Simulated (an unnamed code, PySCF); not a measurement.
System: CHO₃ (charge 0, doublet). It need not be the lowest isomer of its formula. 
Structure (B3LYP-D3(BJ)/def2-TZVP (unnamed code) minimum search):
```
C
O 1 1.2432
O 1 1.2537 2 115.88
O 1 1.3244 2 124.38 3 180.00
H 4 0.9703 1 109.16 2 0.00
```
Charge 0, spin multiplicity 2.

Dipole moments at this geometry, in debye (magnitudes). The program attaches cautions to the CCSD(T)/aug-cc-pVDZ run: other roots.

```csv
level,program,dipole (D)
BLYP/def2-TZVPD,unnamed code,2.78
revPBE/def2-TZVPD,unnamed code,2.76
BP86/def2-TZVPD,PySCF,2.78
PBE0/def2-TZVPD,PySCF,2.76
TPSSh/def2-TZVPD,PySCF,2.77
r2SCANh/def2-TZVPD,unnamed code,2.78
M06-2X/def2-TZVPD,PySCF,2.71
MN15/def2-TZVPD,PySCF,(withheld)
CAM-B3LYP/def2-TZVPD,unnamed code,2.76
CCSD(T)/aug-cc-pVDZ,unnamed code,(withheld)
```

**Question.** Some entries are withheld; supply them.

**Answer.** 
- MN15/def2-TZVPD, dipole (D): 2.74
- CCSD(T)/aug-cc-pVDZ, dipole (D): 2.71
